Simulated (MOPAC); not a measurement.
MOPAC input (MNDO):

```
MNDO 1SCF CHARGE=1 GEO-OK AUX(PRECISION=9) THREADS=1
H4FO

F     0.66129100 1    0.55969500 1   -0.91586200 1
H     0.63578800 1    0.50609200 1   -1.85111100 1
O    -0.64788100 1   -0.54862400 1    0.88881900 1
H    -0.09629500 1   -1.12242200 1    1.45432000 1
H    -0.13496500 1   -0.11661900 1    0.11449400 1
H    -1.17310300 1    0.08468800 1    1.41449900 1
```

From the output:

```
                                                       MOPAC v23.2.5 Linux

          FINAL HEAT OF FORMATION =         73.26763 KCAL/MOL =     306.55176 KJ/MOL

          COSMO AREA              =         70.73 SQUARE ANGSTROMS
          COSMO VOLUME            =         47.68 CUBIC ANGSTROMS

          IONIZATION POTENTIAL    =         21.112243 EV
          HOMO LUMO ENERGIES (EV) =        -21.112 -3.953
          NO. OF FILLED LEVELS    =          8
          MOLECULAR WEIGHT        =         39.0294         POINT GROUP:  Cs

          MOLECULAR DIMENSIONS (Angstroms)

            Atom       Atom       Distance
            H     4    H     2     3.75684
            H     6    H     4     1.58012
            F     1    O     3     0.73386

          SCF CALCULATIONS        =          1

   ATOM   CHEMICAL          X               Y               Z
  NUMBER   SYMBOL      (ANGSTROMS)     (ANGSTROMS)     (ANGSTROMS)

     1       F          0.66129100  *   0.55969500  *  -0.91586200  *
     2       H          0.63578800  *   0.50609200  *  -1.85111100  *
     3       O         -0.64788100  *  -0.54862400  *   0.88881900  *
     4       H         -0.09629500  *  -1.12242200  *   1.45432000  *
     5       H         -0.13496500  *  -0.11661900  *   0.11449400  *
     6       H         -1.17310300  *   0.08468800  *   1.41449900  *

                             CARTESIAN COORDINATES

   1    F        0.661291000     0.559695000    -0.915862000
   2    H        0.635788000     0.506092000    -1.851111000
   3    O       -0.647881000    -0.548624000     0.888819000
   4    H       -0.096295000    -1.122422000     1.454320000
   5    H       -0.134965000    -0.116619000     0.114494000
   6    H       -1.173103000     0.084688000     1.414499000

           Empirical Formula: H4 O F  =     6 atoms

      MOLECULAR POINT GROUP   :   Cs

                  EIGENVALUES
 -51.06470 -49.08666 -27.99988 -27.72229 -24.06289 -22.03258 -21.23432 -21.11224
  -3.95253  -1.70485  -1.57252   0.23531

              NET ATOMIC CHARGES AND DIPOLE CONTRIBUTIONS

  ATOM NO.   TYPE          CHARGE      No. of ELECS.   s-Pop       p-Pop
    1          F          -0.265898        7.2659     1.85125     5.41464
    2          H           0.358031        0.6420     0.64197
    3          O          -0.086278        6.0863     1.68451     4.40177
    4          H           0.316522        0.6835     0.68348
    5          H           0.361100        0.6389     0.63890
    6          H           0.316522        0.6835     0.68348
 DIPOLE           X         Y         Z       TOTAL
 POINT-CHG.    -1.822    -1.545     2.429     3.407
 HYBRID         0.276     0.239    -0.225     0.429
 SUM           -1.546    -1.306     2.203     2.992

          ATOMIC ORBITAL ELECTRON POPULATIONS

     Atom    s        px        py        pz
    1  F   1.85125   1.97721   1.98224   1.45520
    2  H   0.64197
    3  O   1.68451   1.53579   1.48254   1.38344
    4  H   0.68348
    5  H   0.63890
    6  H   0.68348

 **********************
 *                    *
 * JOB ENDED NORMALLY *
 *                    *
 **********************

 == MOPAC DONE ==
```

The dipole moment of an ion depends on the origin.

The geometry given is a B3LYP-D3(BJ)/def2-TZVP minimum.
